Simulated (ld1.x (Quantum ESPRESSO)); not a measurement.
Before and after: TM potential for Bk (Z = 97)

Bk, norm-conserving Troullier–Martins (Kleinman–Bylander form), made with ld1.x (Quantum ESPRESSO) 7.5 (PBE, scalar-relativistic). Core [Rn], reference 5f9 6d0 7s2 7p0. Waves: 7s (bound): rc 2.65 bohr; 7p (bound, empty): rc 3.10 bohr; 6d (bound, empty): rc 4.20 bohr; 5f (bound): rc 1.35 bohr. Local part: the f channel. Core correction: Bessel-smoothed model core inside 0.70 bohr.

All-electron outer shells of the reference configuration (PBE, scalar-relativistic, ld1.x):

```json
{"shell": "6s", "level (eV)": "-54.46", "outermost node (bohr)": "0.70", "outermost maximum (bohr)": "1.21"}
{"shell": "6p", "level (eV)": "-23.74", "outermost node (bohr)": "0.80", "outermost maximum (bohr)": "1.47"}
{"shell": "7s", "level (eV)": "-3.94", "outermost node (bohr)": "1.59", "outermost maximum (bohr)": "3.32"}
{"shell": "5f", "level (eV)": "-3.58", "outermost node (bohr)": "0.39", "outermost maximum (bohr)": "0.89"}
{"shell": "6d", "level (eV)": "-0.90", "outermost node (bohr)": "0.96", "outermost maximum (bohr)": "2.43"}
{"shell": "7p", "level (eV)": "-0.89", "outermost node (bohr)": "2.08", "outermost maximum (bohr)": "5.14"}
```

Change: local potential all-electron potential smoothed inside 1.05 bohr (lloc = -1).

Cutoffs: the cutoffs (Ry, on a coarse ladder) from which the occupation-weighted sum of valence levels, in a spherical-Bessel basis at the reference potential, stays within 10 and 1 mRy of its value at 400 Ry; they do not see the model core or the augmentation charge, which bear on the density cutoff. Errors are all-electron minus pseudo energies relative to the spin-unpolarised reference configuration.

Predict the effect on cutoff, ghosts and configuration errors.

The potential gets neither clearly harder nor softer (140 Ry and 160 Ry → 140 Ry and 160 Ry); both files keep a bound ghost (d, p, s); the errors of the 7 common tests hardly move; the range in which the f phases agree widens (upper end 2.6 → at the end of the scan).

| quantity | base | changed |
| --- | --- | --- |
| cutoff, loose | 140 Ry | 140 Ry |
| cutoff, tight | 160 Ry | 160 Ry |
| bound ghosts | s, p, d | s, p, d |
| error for 5f9 6d0 7s1 7p0, meV [ΔE 6.52 eV] | -14 | -13 |
| error for 5f9 6d0 7s0 7p0, meV [ΔE 18.70 eV] | -86 | -86 |
| error for 5f8 6d0 7s0 7p0, meV [ΔE 43.31 eV] | -898 | -894 |
| error for 5f9 6d0 7s0 7p1, meV [ΔE 10.72 eV] | -52 | -46 |
| error for 5f9 6d0.5 7s1.5 7p0, meV [ΔE 1.52 eV] | -1.8 | -1.8 |
| error for 5f9 6d0 7s1 7p1, meV [ΔE 3.19 eV] | -11 | -11 |
| error for 5f9 6d1 7s0 7p0, meV [ΔE 9.29 eV] | -20 | -20 |
| s: phases at 4.57 bohr within 0.05 rad from the reference energy up to (Ry; the scan ends near 5) | 0.7 | 0.6 |
| p: phases at 4.57 bohr within 0.05 rad from the reference energy up to (Ry; the scan ends near 5) | n/a | n/a |
| d: phases at 4.57 bohr within 0.05 rad from the reference energy up to (Ry; the scan ends near 5) | 0.8 | 0.8 |
| f: phases at 4.57 bohr within 0.05 rad from the reference energy up to (Ry; the scan ends near 5) | 2.6 | to the end of the scan |

Base: These tests converged, but a pseudo level misses the all-electron one widely, so the file describes the atom poorly there or has found another state: 5f8 6d0 7s0 7p0: empty 6d by 2.8 eV (a node warning on the way). Changed file: These tests converged, but a pseudo level misses the all-electron one widely, so the file describes the atom poorly there or has found another state: 5f8 6d0 7s0 7p0: empty 6d by 3.3 eV (a node warning on the way). A true bound ghost makes a file unfit for plane-wave use even where its test errors are small: the radial tests pick states by their node count and pass the ghost by.

Of two timed runs behind this, the shorter took 2.5 s of wall time and the longer 3.9 s, on one thread (processor not recorded).
